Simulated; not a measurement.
Rf+, 103 electrons, occupied as [Hg] 5f14 6p5 6d2 7s2 (not the ground configuration). All-electron calculation, Dirac Kohn-Sham, PBE, spin-unpolarised, spherical densities, finite nucleus; open shells are shared between the two j in proportion to 2j + 1; Fermi nuclear charge, rms radius 5.95 fm (estimated from 0.836 A^(1/3) + 0.57 fm). Program: a radial shooting solver on a logarithmic mesh with Libxc functionals.

X-ray form factor f0, the Fourier transform of the density (f0(0) = 103):

sin(theta)/lambda (1/angstrom),f0 (electrons)
0.05,101.697
0.1,98.299
0.15,93.823
0.2,89.027
0.25,84.248
0.3,79.600
0.4,70.949
0.5,63.454
0.6,57.199
0.8,47.729
1,40.986
1.25,34.719
1.5,29.724
2,21.917

The run behind this took 0.24 s (wall time) on one thread (processor not recorded).
